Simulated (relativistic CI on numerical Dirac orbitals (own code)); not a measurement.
Ac⁺: q coefficients and field-shift factors

Calculated at this level of theory: Dirac-Coulomb-Breit CI, separate exchange-only KLI orbitals for each configuration, valence Slater integrals scaled by 0.85, P86 correlation energy added to each configuration, derivatives by finite differences, QED left out (own radial code, finite nucleus).

Configurations in the expansion (outside the closed core [Rn]): 7s2, 7s.6d, 6d2, 7s.7p, 6d.7p, 7s.5f, 7p2, 7s.7d. Levels of other configurations are missing.

With x = (α/α₀)² − 1 an excitation energy changes as ω = ω₀ + qx; K = 2q/ω₀ is the relative enhancement. Terms are leading LS components, so labels can repeat. The field-shift factor is F = δν/δ⟨r²⟩ for the transition from the lowest level.

Lowest level 7s2 1S_0.

```
      Level  ω₀ (cm⁻¹)  q (cm⁻¹)      K  F (GHz/fm²)
 7s.6d 3D_1     5303.6     23200   8.75        -60.9
 7s.6d 3D_2     5754.5     23640   8.22        -61.7
 7s.6d 3D_3     7083.5     23460   6.62        -58.2
 7s.6d 1D_2     8821.4     30240   6.86        -77.3
   6d2 3F_2    13488.9     47280   7.01         -125
   6d2 3F_3    14465.8     47800   6.61         -124
   6d2 3F_4    15730.8     48100   6.12         -123
   6d2 3P_0    18562.4     46080   4.96         -124
   6d2 3P_1    19157.8     46780   4.88         -123
7s.7p 3P°_0    19330.5      5616  0.581        -49.4
   6d2 3P_2    19600.7     46290   4.72         -122
7s.7p 3P°_1    20705.9      8002  0.773        -53.5
   6d2 1G_4    21689.1     47300   4.36         -123
   6d2 1D_2    22654.8     43260   3.82         -114
6d.7p 3F°_2    25872.9     25020   1.93        -88.2
7s.7p 3P°_2    26131.0     22600   1.73        -77.6
7s.7p 1P°_1    28979.8     22420   1.55          -78
6d.7p 3F°_3    29169.0     35690   2.45         -108
   6d2 1S_0    30392.4     41910   2.76         -118
6d.7p 1D°_2    31763.9     34760   2.19         -110
6d.7p 3F°_4    32913.2     41900   2.55         -108
6d.7p 1F°_3    32923.7     41930   2.55         -105
6d.7p 3D°_1    33231.6     34130   2.05         -106
```

Correlation outside the listed configurations is missing or only estimated: errors of thousands of cm⁻¹ between configurations and terms are usual at this charge. Rates and lifetimes follow the computed energies and can be off by large factors. The fine structure of a lone outer electron comes out too small, for d and f at times inverted, and misplaced configurations move strength between like terms.
